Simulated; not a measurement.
Reaction (ligand exchange at a B–O bond): `COB(N)OC` + H–F → `COB(N)F` + CH₃OH

Program: an electronic-structure code. Geometries: PBE0-D4/def2-TZVP. ΔE: electronic, gas phase. CBS: MP2 limit from def2 TZ/QZ plus the TZ coupled-cluster correction, frozen cores. This one scheme is used for every species. DFT in def2-TZVPP. B3LYP here is the variant with VWN-RPA as its local correlation; programs differ in this. Each species was taken in one conformer, which may not be the lowest.

CCSD(T)/CBS gives -4.8 kcal/mol.

Question: Another level gave -7.0 kcal/mol. Which?
A. B3LYP/def2-TZVPP
B. r2SCAN/def2-TZVPP
C. PBE-D4/def2-TZVPP
D. MP2/def2-TZVPP

Answer: B. r2SCAN -7.0, PBE-D4 -5.9, B3LYP -8.4, MP2/def2-TZVPP -4.5 kcal/mol.

Largest T1 diagnostic among the species: 0.011.

In def2-TZVPP, CCSD(T) changes the Hartree–Fock value by +4.3 kcal/mol (the triples alone add +0.6 kcal/mol) and MP2 changes it by +5.1 kcal/mol. The D4 term adds +2.1 kcal/mol with B3LYP and +1.2 kcal/mol with PBE0; it sums over pairs of atoms, weighted by their polarisabilities, and B3LYP, whose exchange is more repulsive, gets the larger term.

CCSD(T)/CBS has its own doubt, a few kJ/mol and more with outer-core shells, so smaller differences from it don't rank the levels.

Wall times of runs on species here (2 to 14 atoms): PBE0-D4/def2-TZVPP single point (4 runs), 0.15 to 4.3 s each; PBE0-D4/def2-TZVP vibrational analysis (3 runs), 1.2 s to 2.2 min each. They ran on 2 to 8 threads of AMD EPYC 7R13 or Arm Neoverse V1 (where recorded). Some hosts were shared, and the program was a development build.
